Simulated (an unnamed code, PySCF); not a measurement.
C₄H₉O₂Si (SMILES C=C[Si](OC)OC), doublet, at a GFN2-xTB geometry. Base run: PySCF with CASSCF(5,5)/STO-3G.

PySCF was given this input:
```python
from pyscf import gto, scf, mcscf
import numpy

mol = gto.M(
    atom='''
C    -2.639389   -0.720110   -0.364897
C    -1.400298   -1.136012   -0.080943
Si   -0.029912   -0.055731    0.566993
O     1.465317   -0.421025    0.000782
C     2.072435   -1.667101   -0.132176
O    -0.186465    1.545920    0.418609
C     0.273772    2.390010   -0.609330
H    -2.890422    0.326643   -0.381264
H    -3.430928   -1.406962   -0.617650
H    -1.224593   -2.206288   -0.046575
H     2.153529   -2.166847    0.836687
H     3.072770   -1.509974   -0.538182
H     1.506296   -2.309728   -0.811001
H     0.285953    3.407609   -0.218158
H     1.278038    2.108006   -0.926636
H    -0.401813    2.337891   -1.466167
''',
    basis='sto-3g',
    charge=0,
    spin=1,
    verbose=3,
)

mf = scf.ROHF(mol)
mf.kernel()
mc = mcscf.CASSCF(mf, 5, 5)
mc.fix_spin_(ss=0.75)
mc.kernel()
occ = numpy.linalg.eigvalsh(mc.fcisolver.make_rdm1(mc.ci, mc.ncas, mc.nelecas))[::-1]
ss = mc.fcisolver.spin_square(mc.ci, mc.ncas, mc.nelecas)[0]
print('natural occupations', occ.round(4), ' <S^2>', round(ss, 4))
```

Programs used: unnamed code, PySCF; a row that names a program was run with it.

Variants of this job, named by their change:

| change | ΔE vs base (mEh) | natural occupations | <S^2> of the state |
|---|---|---|---|
| base | 0.000 | 1.98 1.88 1.00 0.12 0.02 | 0.75 |
| state_average = 2 states | 0.465 | - | - |
| code = unnamed; correction = SC-NEVPT2, all electrons | -271.2 | - | - |
| active space = 7 electrons, 9 orbitals | ? | ? | 0.75 |
| active space = 7 electrons, 7 orbitals | ? | ? | 0.75 |
| fix_spin_ = off | 0.000 | 1.98 1.88 1.00 0.12 0.02 | 0.75 |
| conv_tol = 1e-5 | 0.000 | 1.98 1.88 1.00 0.12 0.02 | 0.75 |
| correction = SC-NEVPT2 | -271.3 | 1.98 1.88 1.00 0.12 0.02 | 0.75 |
| active space = 3 electrons, 3 orbitals | 17.790 | 1.88 1.00 0.12 | 0.75 |
| orbitals = fixed (CASCI); correction = SC-NEVPT2 | ? | ? | 0.75 |
| active space = 7 electrons, 6 orbitals | -1.347 | 2.00 1.98 1.88 1.00 0.12 0.02 | 0.75 |

Task: Fill in the missing entries.

Result: 
- active space = 7 electrons, 9 orbitals, ΔE vs base (mEh): -31.901
- active space = 7 electrons, 9 orbitals, natural occupations: 1.98 1.98 1.89 1.00 0.11 0.02 0.02 0.00 0.00
- active space = 7 electrons, 7 orbitals, ΔE vs base (mEh): -19.176
- active space = 7 electrons, 7 orbitals, natural occupations: 1.98 1.98 1.88 1.00 0.12 0.02 0.02
- orbitals = fixed (CASCI); correction = SC-NEVPT2, ΔE vs base (mEh): -273.1
- orbitals = fixed (CASCI); correction = SC-NEVPT2, natural occupations: 2.00 1.95 1.00 0.05 0.00

Active orbitals are taken around the Fermi level unless the row says otherwise; CASSCF can end in different local minima, and two programs can end on different orbitals. State-averaged rows give the lowest state.

Open shells are given as the SCF converged; they aren't shown to be the lowest states, and a large step between rows can be another state.
